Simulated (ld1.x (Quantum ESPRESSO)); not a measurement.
## PBEsol ultrasoft dataset for Pu (Z = 94), scalar-relativistic all-electron reference.

- Element: Pu
- Generator: ld1.x (Quantum ESPRESSO) 7.5
- Type: ultrasoft
- Functional: PBEsol
- Relativity: scalar-relativistic
- Frozen core: [Xe] 4f14 5d10
- Valence charge: 16
- Reference configuration: 5f6 6s2 6p6 6d0 7s2 7p0
- Partial waves: 6s (bound): rcut 1.95, rcutus 2.20 bohr; 7s (bound): rcut 1.95, rcutus 2.20 bohr; 6p (bound): rcut 2.30, rcutus 2.75 bohr; 7p (bound, empty): rcut 2.30, rcutus 2.75 bohr; 6d (bound, empty): rcut 2.50, rcutus 2.75 bohr; 6d channel at 1.2 Ry: rcut 2.50, rcutus 2.75 bohr; 5f (bound): rcut 1.45, rcutus 1.70 bohr; 5f channel at 1.05 Ry: rcut 1.45, rcutus 1.70 bohr
- Local potential: all-electron potential smoothed inside 1.85 bohr (lloc = -1)
- Core correction: a·sin(br)/r model core, default radius (core density twice the valence density)
- Augmentation charge: PSQ, radius 1.35 bohr

Question: Is a potential produced?

Answer: No. ld1.x (Quantum ESPRESSO) 7.5 stopped with "chargeps: negative rho": the spherical valence density built from the smooth waves and the augmentation charge turned negative at some radius.

Time and hardware: the run behind this lasted 0.34 s of wall time on one thread (processor not recorded).
